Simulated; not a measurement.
`C[Si](C)(C)[CH2][In]([Cl])[Cl]`, 19 atoms. The species carries charge 0 and has multiplicity 1. Correlated methods include outer-core shells of In, which these sets cover unevenly. In: def2 effective core potential. Hardware: A = 4 threads of an AMD EPYC 7R13 on a shared host; B = 4 threads of an AMD EPYC 7R13 on a shared host and a share of an NVIDIA H100 80 GB. Correlated methods freeze the cores.

(1) How many basis functions does each run have, and how long does it take? RKS PBE0-D4/def2-TZVP relaxation (13 steps) [B]; RKS BHLYP-D4/def2-TZVPP energy [B]; RKS PBE0-D4/def2-SVP energy [A]; RHF-CCSD(T)/def2-TZVPP energy [B]; RKS SPW92 (LDA)/def2-TZVPP energy [B]; RKS PBE-D4/def2-TZVPP energy and forces [B]; RKS PBE0-D4/def2-TZVPP energy [B]; RHF-CCSD(T)/def2-SVP energy [B]; direct RPA on PBE orbitals/def2-TZVPP energy [B]; RKS ωB97M-V/def2-SVP energy [A]; RKS ωB97M-V/def2-QZVPP energy [B]; RHF-MP2/def2-QZVPP energy [B]. (An estimate is asked.)

## Answers

(1) The program gave: Other jobs shared the machine, so times are rough.

```tsv
level	job	functions	wall time	peak host memory (GiB)
RKS PBE0-D4/def2-SVP	energy [A]	191	4 s	1.1
RKS PBE0-D4/def2-TZVPP	energy [B]	454	4.2 s	0.96
RKS SPW92 (LDA)/def2-TZVPP	energy [B]	454	4.7 s	0.95
RKS PBE-D4/def2-TZVPP	energy and forces [B]	454	6 s	0.96
RHF-CCSD(T)/def2-SVP	energy [B]	191	6.5 s	1.1
direct RPA on PBE orbitals/def2-TZVPP	energy [B]	454	6.5 s	2.2
RKS BHLYP-D4/def2-TZVPP	energy [B]	454	8 s	1.1
RHF-MP2/def2-QZVPP	energy [B]	850	9.5 s	1.5
RKS ωB97M-V/def2-QZVPP	energy [B]	850	10 s	1.6
RKS ωB97M-V/def2-SVP	energy [A]	191	12 s	1.1
RHF-CCSD(T)/def2-TZVPP	energy [B]	454	34 s	1.1
RKS PBE0-D4/def2-TZVP	relaxation (13 steps) [B]	351	47 s	1.1
```
